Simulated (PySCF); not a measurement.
## A survey of ¹⁷O NMR shifts

[PySCF 2.14.0 with density-fitted response routines: shielding tensors at PBE0/pcSseg-1 (GIAO); geometry from GFN2-xTB; a single conformation; relativity neglected; gas phase; rapidly exchanging positions averaged]

Shieldings were converted by a linear fit to measured shifts: ¹⁷O: δ = 266.70 − 0.911σ (rms 10.7 ppm, 155 shifts, 12.2 ppm with the 3 outliers that the fit left out vs liquid water, solution or neat liquid). Occasional misses reach two or three times the rms, and more in compound classes unlike the fitted ones.

Question: Give the ¹⁷O shifts of `O=C(O)[C@@H]1[SiH2]O[SiH2][C@@H]1F`, `O=C(O)[C@]1(F)C[SiH2]O[SiH2]1`, `O=C(O)[C@@H]1C[Si@@H](F)O[SiH2]1`.

Answer: 
| compound | environment | δ (ppm) |
| --- | --- | --- |
| [O:1]=[C:2]([OH:3])[C@@H:4]1[SiH2:5][O:6][SiH2:7][C@@H:8]1[F:9] | O1: carbonyl oxygen | 343.4 |
| [O:1]=[C:2]([OH:3])[C@@H:4]1[SiH2:5][O:6][SiH2:7][C@@H:8]1[F:9] | O3: acid hydroxyl oxygen | 154.4 |
| [O:1]=[C:2]([OH:3])[C@@H:4]1[SiH2:5][O:6][SiH2:7][C@@H:8]1[F:9] | O6: oxygen bonded to 2 Si, in a 5-membered ring | -17.3 |
| [O:1]=[C:2]([OH:3])[C@:4]1([F:5])[CH2:6][SiH2:7][O:8][SiH2:9]1 | O1: carbonyl oxygen | 341.8 |
| [O:1]=[C:2]([OH:3])[C@:4]1([F:5])[CH2:6][SiH2:7][O:8][SiH2:9]1 | O3: acid hydroxyl oxygen | 151.4 |
| [O:1]=[C:2]([OH:3])[C@:4]1([F:5])[CH2:6][SiH2:7][O:8][SiH2:9]1 | O8: oxygen bonded to 2 Si, in a 5-membered ring | -10.7 |
| [O:1]=[C:2]([OH:3])[C@@H:4]1[CH2:5][Si@@H:6]([F:7])[O:8][SiH2:9]1 | O1: carbonyl oxygen | 343.2 |
| [O:1]=[C:2]([OH:3])[C@@H:4]1[CH2:5][Si@@H:6]([F:7])[O:8][SiH2:9]1 | O3: acid hydroxyl oxygen | 147.8 |
| [O:1]=[C:2]([OH:3])[C@@H:4]1[CH2:5][Si@@H:6]([F:7])[O:8][SiH2:9]1 | O8: oxygen bonded to 2 Si, in a 5-membered ring | 15.4 |

Question: Match the shifts 810.9, 488.5, -4.9 ppm to `CC[C@](C)(CS)O[SiH3]`, `CSc1csc([SiH2]C=O)c1`, `C#C/C(SC)=C(/C=O)S[SiH3]`.

Answer: 810.9: CSc1csc([SiH2]C=O)c1 (carbonyl oxygen); 488.5: C#C/C(SC)=C(/C=O)S[SiH3] (aldehyde oxygen); -4.9: CC[C@](C)(CS)O[SiH3] (oxygen bonded to C, Si).

In solution the two oxygens of a carboxylic acid give one averaged line by proton exchange, and hydrogen bonding shields acid and N–H amide carbonyl oxygens by tens of ppm; neither is in these numbers.

Timing: 6 timed runs behind this (PBE0/pcSseg-1 NMR shielding; inputs of 16 to 22 atoms) needed 41 to 88 s of wall time each (median 55 s), on one thread of various Arm Neoverse processors. The hosts were shared with other jobs, which can slow a run.
